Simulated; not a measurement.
Cost and result for the atomization energy of `CCC[AsH2]` (13 atoms, 12 bonds).

| atom | x (Å) | y (Å) | z (Å) |
| --- | --- | --- | --- |
| C1 | 1.348 | -0.889 | 0.794 |
| C2 | 0.521 | 0.175 | 0.090 |
| C3 | -0.907 | -0.270 | -0.166 |
| As4 | -2.079 | 1.031 | -1.080 |
| H5 | 1.400 | -1.805 | 0.198 |
| H6 | 2.371 | -0.547 | 0.968 |
| H7 | 0.914 | -1.150 | 1.763 |
| H8 | 0.993 | 0.442 | -0.862 |
| H9 | 0.512 | 1.092 | 0.688 |
| H10 | -1.411 | -0.522 | 0.772 |
| H11 | -0.928 | -1.176 | -0.780 |
| H12 | -1.069 | 1.397 | -2.163 |
| H13 | -1.666 | 2.223 | -0.223 |

Total charge 0; spin multiplicity 1. Correlated methods include outer-core shells of As, which these sets cover unevenly. Scalar relativity is left out up to krypton. The geometry is a stationary point of PBE0-D4/def2-TZVP. It is one conformer, not always the lowest. Program: an electronic-structure code. All runs use 4 threads of an AMD EPYC 9R45 on a shared host. Times are those of one run each, without the atoms' runs, and a repeat can differ threefold. Electronic energies, without spin–orbit coupling; frozen cores. CCSD(T)/CBS adds CCSD(T) − MP2 in def2-TZVPP to the MP2 limit, and its time is that of the two runs behind it. T1 = 0.010. With those shells the extrapolation isn't a true limit. HSE06 is the plane-wave form, built on full-range PBE exchange.

CCSD(T)/CBS is a level of theory with its own doubt, some kJ/mol a heavy atom from the limit and from the frozen cores, so smaller differences don't rank the functionals.

| level | functions | wall time |
| --- | --- | --- |
| LDA (SPW92)/def2-TZVPP | 267 | 0.55 s |
| PBE-D4/def2-TZVPP (with forces) | 267 | 1.1 s |
| HSE06-D4/def2-TZVPP | 267 | 1.4 s |
| r2SCAN-D4/def2-TZVPP (with forces) | 267 | 1.7 s |
| B2PLYP/def2-TZVPP | 267 | 2.1 s |
| PBE-QIDH/def2-TZVPP | 267 | 2.1 s |
| B97M-V/def2-TZVPP | 267 | 2.8 s |
| CCSD(T)/def2-SVP | 119 | 2.8 s |
| ωB97X-V/def2-TZVPP | 267 | 2.9 s |
| ωB97M-V/def2-TZVPP (with forces) | 267 | 4.1 s |
| MP2/def2-QZVPP | 530 | 11 s |
| CCSD(T)/def2-TZVPP | 267 | 66 s |
| CCSD(T)/CBS(def2) | – | 77 s |

**Question.** What atomization energy does each give, and how far from CCSD(T)/CBS? (An estimate is asked.)

**Answer.** Computed: 
| level | atomization (kcal/mol) | difference from CCSD(T)/CBS | per bond |
| --- | --- | --- | --- |
| LDA (SPW92)/def2-TZVPP | 1254.0 | 147.5 | 12.3 |
| PBE-D4/def2-TZVPP (with forces) | 1121.6 | 15.1 | 1.3 |
| HSE06-D4/def2-TZVPP | 1109.9 | 3.4 | 0.3 |
| r2SCAN-D4/def2-TZVPP (with forces) | 1107.8 | 1.3 | 0.1 |
| B2PLYP/def2-TZVPP | 1095.9 | -10.6 | -0.9 |
| PBE-QIDH/def2-TZVPP | 1100.7 | -5.8 | -0.5 |
| B97M-V/def2-TZVPP | 1111.0 | 4.5 | 0.4 |
| CCSD(T)/def2-SVP | 1055.5 | -51.0 | -4.2 |
| ωB97X-V/def2-TZVPP | 1111.6 | 5.1 | 0.4 |
| ωB97M-V/def2-TZVPP (with forces) | 1108.1 | 1.6 | 0.1 |
| MP2/def2-QZVPP | 1097.2 | -9.3 | -0.8 |
| CCSD(T)/def2-TZVPP | 1083.5 | -23.0 | -1.9 |
| CCSD(T)/CBS(def2) | 1106.5 | 0.0 | 0.0 |

Leaving LDA and LC-ωPBE aside and taking each functional with its dispersion term where it has one, the values, not all of them listed here, spread over 35.1 kcal/mol, from BHLYP-D4 to PBE-D4. LDA lies +138.1 kcal/mol from PBE without D4, its usual overbinding. From r2SCAN to r2SCAN0 (25 % exact exchange), in def2-TZVPP and without D4, the atomization energy moves by −9.7 kcal/mol: exact exchange takes away binding that semilocal exchange gives to molecules. The D4 term adds +9.2 kcal/mol with B3LYP and +4.8 kcal/mol with PBE0; it sums over pairs of atoms, weighted by their polarisabilities, and B3LYP, whose exchange is more repulsive, gets the larger term.

B3LYP here is the variant with VWN-RPA as its local correlation; programs differ in this.
